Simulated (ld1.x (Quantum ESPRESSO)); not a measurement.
Logarithmic derivatives: Gd (Z = 64), TM

gadolinium (Gd), norm-conserving Troullier–Martins (Kleinman–Bylander form), made with ld1.x (Quantum ESPRESSO) 7.5 (PBE, scalar-relativistic). Core [Kr] 4d10 4f7, reference 5s2 5p6 5d1 6s1 6p0 (charge +1). Waves: 5s (bound): rc 1.95 bohr; 5p (bound): rc 2.30 bohr; 5f channel at 0.45 Ry: rc 2.20 bohr; 5d (bound): rc 2.15 bohr. Local part: the d channel. Core correction: none.

Occupied shells without a wave of their own: 6s. They enter only through the test configuration that unscreens the potential.

The phase is arctan(r·u′/u) with u = r·R(r), unwrapped; energies in Ry, scanned from -6 to 5 Ry. A pole is an energy at which the radial function vanishes at the test radius. The pseudo phase is shifted by a multiple of π to meet the all-electron one at the reference energy, and phase errors are pseudo minus all-electron; the curves can meet again beyond the range given. Levels narrower than the energy grid can be missing from the lists of poles.

| channel | radius (bohr) | reference energy (Ry) | poles, all-electron | poles, pseudo | unbroken range about the reference energy with phases within 0.05 rad | phase error 1 Ry above the reference energy (rad) |
| --- | --- | --- | --- | --- | --- | --- |
| s | 2.52 | -4.12 | -3.94, 4.18 | -3.94 | below -1.2 | +0.006 |
| p | 2.52 | -2.47 | -2.05 | -2.06, 3.77 | below -0.4 | -0.011 |
| d | 2.52 | -0.62 | 0.72 | 0.71 | below 3.2 | -0.001 |
| f | 2.52 | 0.45 | -1.05, 4.19 | 3.67 | -0.7 to 1.1 | -0.187 |

Note: ghost state, extra bound levels that the all-electron valence spectrum of the same l lacks: f at -87.4 eV. A true bound ghost makes a file unfit for plane-wave use. The potential misses its own reference levels by up to 0.5 eV.

Phases in the s channel:

```tsv
E (Ry)	all-electron	pseudo
-6.00	1.359	1.360
-5.74	1.347	1.348
-5.48	1.332	1.333
-5.22	1.310	1.313
-4.96	1.276	1.279
-4.70	1.209	1.213
-4.44	0.968	0.976
-4.18	-1.105	-1.104
-3.92	-1.587	-1.586
-3.66	-1.682	-1.679
-3.40	-1.727	-1.723
-3.14	-1.758	-1.752
-2.88	-1.783	-1.776
-2.62	-1.807	-1.798
-2.36	-1.832	-1.820
-2.10	-1.859	-1.843
-1.84	-1.890	-1.868
-1.58	-1.927	-1.897
-1.32	-1.972	-1.932
-1.06	-2.032	-1.974
-0.80	-2.114	-2.028
-0.54	-2.232	-2.098
-0.28	-2.413	-2.193
-0.02	-2.699	-2.330
0.24	-3.119	-2.530
0.50	-3.581	-2.825
0.76	-3.934	-3.208
1.02	-4.160	-3.595
1.28	-4.304	-3.896
1.54	-4.401	-4.101
1.80	-4.470	-4.240
2.06	-4.521	-4.337
2.32	-4.561	-4.408
2.58	-4.594	-4.461
2.84	-4.620	-4.503
3.10	-4.643	-4.537
3.36	-4.662	-4.564
3.62	-4.680	-4.588
3.88	-4.696	-4.608
4.14	-4.710	-4.625
4.40	-4.724	-4.640
4.66	-4.737	-4.654
4.92	-4.749	-4.666
```

Run time: the calculation behind this took 2.1 s of wall time on one thread (processor not recorded).
